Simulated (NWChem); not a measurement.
System: bifluoride (HF2 anion); SMILES of its parts F.[F-]

Here is an NWChem input.

```
start job
memory heap 200 mb stack 900 mb global 1100 mb
charge -1
geometry units angstroms noautosym nocenter noautoz
  F      0.000000     0.000000    -1.150289
  H      0.000000     0.000000     0.000000
  F      0.000000     0.000000     1.150289
end
basis spherical
  F library aug-cc-pvdz
  H library aug-cc-pvdz
end
dft
  xc b3lyp
  iterations 150
end
cosmo
  do_cosmo_smd true
  solvent water
end
task dft energy
```

Output (shortened):

```
             Northwest Computational Chemistry Package (NWChem) 7.3.0
             --------------------------------------------------------

                             Geometry "geometry" -> ""
                             -------------------------

 Output coordinates in angstroms (scale by  1.889725989 to convert to a.u.)

  No.       Tag          Charge          X              Y              Z
 ---- ---------------- ---------- -------------- -------------- --------------
    1 F                    9.0000     0.00000000     0.00000000    -1.15028900
    2 H                    1.0000     0.00000000     0.00000000     0.00000000
    3 F                    9.0000     0.00000000     0.00000000     1.15028900

 Effective nuclear repulsion energy (a.u.)      26.9122534133

                                 NWChem DFT Module
                                 -----------------

 Summary of "ao basis" -> "ao basis" (spherical)
 ------------------------------------------------------------------------------
       Tag                 Description            Shells   Functions and Types
 ---------------- ------------------------------  ------  ---------------------
 F                        aug-cc-pvdz                9       23   4s3p2d
 H                        aug-cc-pvdz                5        9   3s2p

 in cosmo_initialize ...
 calling solv_data for solv:h2o

 solvent parameters
 solvname_short: h2o
 solvname_long:  water
 dielec:       78.4000
 dielecinf:     1.7769
 aqueous SMD model solvent descriptors
 dielec:       78.4000
 sola:          0.8200

          ---------------
          -cosmo- solvent
          ---------------
 Cosmo: York-Karplus, doi: 10.1021/jp992097l
 dielectric constant -eps-     =  78.40
 screen = (eps-1)/(eps    )    =   0.98724
 surface charge correction     = lagrangian

   van der Waals surface
 --------------------------

[...]

                                COSMO-SMD solvation results
                                ---------------------------

             internal energy in gas <Psi(g)|H|Psi(g)> =      -200.402465776980
         internal energy in solvent <Psi(s)|H|Psi(s)> =      -200.401968729067
                               delta internal energy  =         0.000497047913 (    0.31 kcal/mol)
   total free energy in solvent <Psi(s)|H+V/2|Psi(s)> =      -200.517358281366
 polarization energy contribution <Psi(s)|V/2|Psi(s)> =        -0.115389552300 (  -72.41 kcal/mol)
    total free energy in solvent including G(SMD-CDS) =      -200.513018073349
                       G(SMD-CDS) energy contribution =         0.004340208017 (    2.72 kcal/mol)
     1 M fixed-concentration free energy of solvation =        -0.110552296369 (  -69.37 kcal/mol)

                       DFT Final Molecular Orbital Analysis
                       ------------------------------------

 Vector    8  Occ=2.000000D+00  E=-3.319399D-01
              MO Center=  2.8D-09, -3.3D-09,  1.1D-07, r^2= 2.0D+00
   Bfn.  Coefficient  Atom+Function         Bfn.  Coefficient  Atom+Function
  ----- ------------  ---------------      ----- ------------  ---------------
     7      0.480121  1 F  pz                39      0.480121  3 F  pz
    10      0.287130  1 F  pz                42      0.287130  3 F  pz
    13      0.087173  1 F  pz                45      0.087173  3 F  pz
    29     -0.074729  2 H  pz                32     -0.044995  2 H  pz
     4     -0.044320  1 F  s                 36      0.044320  3 F  s

 Vector    9  Occ=2.000000D+00  E=-3.305507D-01
              MO Center= -4.3D-11, -2.2D-10,  8.9D-07, r^2= 1.9D+00
   Bfn.  Coefficient  Atom+Function         Bfn.  Coefficient  Atom+Function
  ----- ------------  ---------------      ----- ------------  ---------------
     5      0.367753  1 F  px                37     -0.367753  3 F  px
     6      0.290784  1 F  py                38     -0.290784  3 F  py
     8      0.245469  1 F  px                40     -0.245469  3 F  px
     9      0.194094  1 F  py                41     -0.194094  3 F  py
    11      0.083454  1 F  px                43     -0.083454  3 F  px

 Vector   10  Occ=2.000000D+00  E=-3.305507D-01
              MO Center=  1.2D-09, -1.5D-09,  1.1D-06, r^2= 1.9D+00
   Bfn.  Coefficient  Atom+Function         Bfn.  Coefficient  Atom+Function
  ----- ------------  ---------------      ----- ------------  ---------------
     6      0.367753  1 F  py                38     -0.367753  3 F  py
     5     -0.290784  1 F  px                37      0.290784  3 F  px
     9      0.245469  1 F  py                41     -0.245469  3 F  py
     8     -0.194094  1 F  px                40      0.194094  3 F  px
    12      0.083454  1 F  py                44     -0.083454  3 F  py

 Vector   11  Occ=0.000000D+00  E=-3.117780D-03
              MO Center=  2.7D-07, -3.3D-07, -8.6D-08, r^2= 1.0D+01
   Bfn.  Coefficient  Atom+Function         Bfn.  Coefficient  Atom+Function
  ----- ------------  ---------------      ----- ------------  ---------------
    26      1.378918  2 H  s                 25      0.478427  2 H  s
     4     -0.455287  1 F  s                 36     -0.455288  3 F  s
    13     -0.172844  1 F  pz                45      0.172844  3 F  pz
     3     -0.139837  1 F  s                 35     -0.139837  3 F  s
     2     -0.074440  1 F  s                 34     -0.074440  3 F  s

[...]
```

Level: B3LYP/aug-cc-pVDZ, SMD on the gas-phase geometry. All runs use the structure optimised with B3LYP/def2-SVPD. Solvent: water.
